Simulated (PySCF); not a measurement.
# Ionisation energy of Db⁹⁷⁺ by level of theory

Db⁹⁷⁺ [He] 2s2 2p4 (3P) → Db⁹⁸⁺ [He] 2s2 2p3 (4S), as a difference of total energies. All numbers are calculated (PySCF 2.14, scalar relativity by spin-free X2C-1e, in an uncontracted even-tempered set (17 s from 93 bohr⁻², ratio 2.2; 14 p from 120 bohr⁻², ratio 2.2; 5 d from 460 bohr⁻², ratio 2.4; 5 f from 690 bohr⁻², ratio 2.4; 4 g from 1000 bohr⁻², ratio 2.4)). Correlated levels: nothing frozen; virtual orbitals above 40 to 60 times the deepest correlated orbital energy dropped. The calculations carry no spin-orbit coupling.

```json
{"method": "UHF", "ionisation energy (eV)": "36909.4"}
{"method": "LDA", "ionisation energy (eV)": "36894.1"}
{"method": "PBE", "ionisation energy (eV)": "36914.5"}
{"method": "PBE0", "ionisation energy (eV)": "36913.7"}
{"method": "r2SCAN", "ionisation energy (eV)": "36919.9"}
{"method": "B2PLYP", "ionisation energy (eV)": "36914.1"}
{"method": "PW91", "ionisation energy (eV)": "36917.5"}
{"method": "MP2 (all electrons)", "ionisation energy (eV)": "36911.5"}
{"method": "SCS-MP2 (all electrons)", "ionisation energy (eV)": "36911.7"}
```

**Question.** How much does correlation contribute at MP2 (all electrons)?

**Answer.** 36911.5 − (36909.4) = 2.1 eV, measured against UHF.

Spin-orbit coupling is strong in these open shells (close to jj coupling). The scalar numbers leave it out and a first-order estimate fails, so it can dominate the gap to the real levels.

For this ion Breit and QED terms and the two-electron picture change, all absent here, outweigh the differences among the correlated methods.

For comparison: 34800 ± 400 eV (theoretical estimate listed by NIST; NIST Atomic Spectra Database, ionization energies).
